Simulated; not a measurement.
The numbers below are computed, except where a source is named.
Gd4+, configuration [Xe] 4f5.75 5d0.25 (fractional occupations, a model configuration). Level of theory: non-relativistic Kohn-Sham, exchange-only B88, spin-polarised, spherical densities, point nucleus; open shells are filled with parallel spins first (spin-orbit coupling, left out, can overturn this in heavy ions); relativity is left out, which matters for an element this heavy (a radial shooting solver on a logarithmic mesh with Libxc functionals).

Unscreened Slater integrals over Kohn-Sham orbitals (eV). They are taken over the spin-up orbitals.

| integral | value |
|---|---|
| F0(5d,5d) | 12.853 |
| F2(5d,5d) | 6.8513 |
| F4(5d,5d) | 4.6012 |
| F0(5d,4f) | 16.214 |
| F2(5d,4f) | 4.3023 |
| F4(5d,4f) | 2.1195 |
| G1(5d,4f) | 1.7353 |
| G3(5d,4f) | 1.5343 |
| G5(5d,4f) | 1.2035 |
| F0(5d,5p) | 14.272 |
| F2(5d,5p) | 7.3003 |
| G1(5d,5p) | 8.8898 |
| G3(5d,5p) | 5.5496 |
| F0(5d,5s) | 14.692 |
| G2(5d,5s) | 6.3365 |
| F0(4f,4f) | 32.957 |
| F2(4f,4f) | 15.957 |
| F4(4f,4f) | 10.071 |
| F6(4f,4f) | 7.2624 |
| F0(4f,5p) | 19.957 |
| F2(4f,5p) | 6.6277 |
| G2(4f,5p) | 2.9573 |
| G4(4f,5p) | 2.4004 |
| F0(4f,5s) | 21.457 |
| G3(4f,5s) | 3.2472 |
| F0(5p,5p) | 16.458 |
| F2(5p,5p) | 8.9360 |
| F0(5p,5s) | 17.173 |
| G1(5p,5s) | 11.856 |
| F0(5s,5s) | 18.016 |

Derived for the open shells (J is the average intra-shell exchange parameter used in DFT+U). 4f: F4/F2 = 0.631, F6/F2 = 0.455, J = (286 F2 + 195 F4 + 250 F6)/6435 = 1.297 eV. 5d: Racah B = F2/49 - 5 F4/441 = 0.08765 eV, C = 35 F4/441 = 0.3652 eV, C/B = 4.17, F4/F2 = 0.672, J = (F2 + F4)/14 = 0.8180 eV.

Timing: the run behind this took 0.22 s (wall time) on one thread (processor not recorded).
